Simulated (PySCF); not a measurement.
C2H4N3 (SMILES c1nc[nH+][nH]1), charge +1, singlet, at a GFN2-xTB geometry; DF-MP2/def2-SVP (PySCF).

This input is right and runs as meant.

The PySCF input:
```python
from pyscf import gto, scf, mp

mol = gto.Mole()
mol.atom = '''
    C    -0.711303   -0.883900   -0.082330
    N     0.588846   -1.051919   -0.206875
    C     1.126920    0.141440   -0.063686
    N     0.178708    1.058480    0.149656
    N    -0.996727    0.402836    0.137734
    H    -1.437737   -1.673071   -0.148906
    H     2.180950    0.345391   -0.112203
    H     0.261600    2.059602    0.297736
    H    -1.894301    0.857065    0.275870
'''
mol.basis = 'def2-svp'
mol.charge = 1
mol.spin = 0
mol.verbose = 4
mol.build()

mf = scf.RHF(mol)
mf = mf.density_fit(auxbasis='def2-universal-jkfit')
mf.kernel()

pt = mp.MP2(mf, frozen=5)
pt.kernel()
print('E(MP2) = %.10f' % pt.e_tot)
```

It converges to -241.69833 Eh.

Edit:
```diff
-pt = mp.MP2(mf, frozen=5)
+pt = mp.MP2(mf)
 pt.kernel()
+pt.frozen = 5
 print('E(MP2) = %.10f' % pt.e_tot)
```

What happens when this is run?

frozen was set behind kernel(). The run ends without an error, but with the wrong result: -241.71271 Eh against -241.69833 Eh for the correct input (-9.02 kcal/mol). Signs: MP2 correlation energy -0.7485 Eh in place of -0.7341 Eh.

Edit:
```diff
-pt = mp.MP2(mf, frozen=5)
+pt = mp.MP2(mf)
 pt.kernel()
```

What happens when this is run?

frozen was left out, so core electrons are correlated in a valence basis. The run ends without an error, but with the wrong result: -241.71271 Eh against -241.69833 Eh for the correct input (-9.02 kcal/mol). Signs: MP2 correlation energy -0.7485 Eh in place of -0.7341 Eh.

Edit:
```diff
-pt = mp.MP2(mf, frozen=5)
+pt = mf.MP2(frozen=5)
 pt.kernel()
```

Predict the outcome of the edited job.

frozen was passed through mf.MP2(...) on a density-fitted mean field. The run ends without an error, but with the wrong result: -241.71271 Eh against -241.69833 Eh for the correct input (-9.02 kcal/mol). Signs: MP2 correlation energy -0.7485 Eh in place of -0.7341 Eh.

Edit:
```diff
-pt = mp.MP2(mf, frozen=5)
+pt = mp.MP2(mf, frozen=[1, 2, 3, 4, 5])
 pt.kernel()
```

What does the program do after this edit?

The frozen orbitals were listed from 1, but PySCF counts from 0. The run ends without an error, but with the wrong result: -241.64075 Eh against -241.69833 Eh for the correct input (36.13 kcal/mol). Signs: MP2 correlation energy -0.6765 Eh in place of -0.7341 Eh.
